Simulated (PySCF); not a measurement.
Ga(F)2(OMe) (CH3F2GaO), SMILES [O](C)[Ga]([F])[F]. Atoms are numbered in the order given.

```xyz
8

Ga     0.1828     0.2317     0.2219
F      1.5563     1.2336     0.5526
F     -1.0769     0.1421     1.4214
O      0.0573    -0.6728    -1.2776
C     -1.0604    -1.4988    -1.5709
H     -1.5516    -1.1384    -2.4905
H     -0.7149    -2.5313    -1.7478
H     -1.8111    -1.5180    -0.7613
```

Geometry optimised at r2SCAN-D4/def2-SVP. The structure was generated by enumeration; whether it is a known compound was not checked. The values are those of a single conformer.

Two levels are set side by side: PBE/pcSseg-1 (PySCF) and PBE0/pcSseg-1 (PySCF). GIAO shifts against CFCl3 (¹⁹F), H2O (¹⁷O), TMS (¹H), TMS (¹³C) at the same level; non-relativistic, no solvent, atoms listed together averaged. Differences are taken from unrounded values.

```json
[
 {"quantity": "δ(¹⁹F) of F2, F3 (ppm)", "PBE0": "-206.0"},
 {"quantity": "δ(¹⁷O) of O4 (ppm)", "PBE0": "36.3"},
 {"quantity": "δ(¹³C) of C5 (ppm)", "PBE0": "60.7"}
]
```

Question: What does PBE give, and how far is it from PBE0? (Estimate from the structure and the level; the computed values follow.)

Answer: 
```csv
quantity,PBE,PBE minus PBE0
"δ(¹⁹F) of F2, F3 (ppm)",-208.9,-2.9
δ(¹⁷O) of O4 (ppm),65.8,29.5
δ(¹³C) of C5 (ppm),63.1,2.4
```

Rough cost on one machine, each run with all the roots and properties that it gave: PBE0 against PBE within a factor of 2.
